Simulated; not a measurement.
Species: Lv. Configuration: [Rn] 5f14 6d10 7s2 7p2 6f2 (a chosen configuration; the ground configuration is not known). Calculated with a radial shooting solver on a logarithmic mesh with Libxc functionals: Dirac Kohn-Sham, PBE, spin-unpolarised, spherical densities, finite nucleus; open shells fill j = l - 1/2 first; Fermi nuclear charge, rms radius 6.12 fm (estimated from 0.836 A^(1/3) + 0.57 fm).

X-ray form factor f0, the Fourier transform of the density (f0(0) = 116):

sin(theta)/lambda (1/angstrom),f0 (electrons)
0.05,112.982
0.1,109.512
0.15,104.815
0.2,99.425
0.25,93.944
0.3,88.712
0.4,79.444
0.5,71.700
0.6,65.137
0.8,54.600
1,46.698
1.25,39.514
1.5,34.270
2,26.498

Timing: the calculation behind this took 0.27 s of wall time on one thread (processor not recorded).
